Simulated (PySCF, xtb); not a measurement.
WClH5, SMILES [Cl][WH5], multiplicity 1.

GFN2-xTB in xtb at its own geometry (near-octahedral, C4v) gives an orbital gap of 3.62 eV and a dipole moment of 3.09 D.

The PBE calculation uses a different shape, a distorted pentagonal pyramid of Cs symmetry with one H at the apex and Cl and four H in the base, optimised at B3LYP-D3(BJ)/def2-TZVP, so the two results differ by structure as well as by method. This Cs geometry has at least one imaginary mode, so it is a saddle point at that level. The spin state was assumed, not searched. The structure was generated by enumeration; whether it is a known compound was not checked. The def2 effective core potentials stand for the cores of W; spin–orbit coupling is left out.

Problem. What does PySCF with PBE/def2-TZVPD give? (Estimate from the structure and the level; the computed values follow.)

Solution. gap 2.05 eV (levels -6.67 and -4.61 eV), dipole 1.09 D.
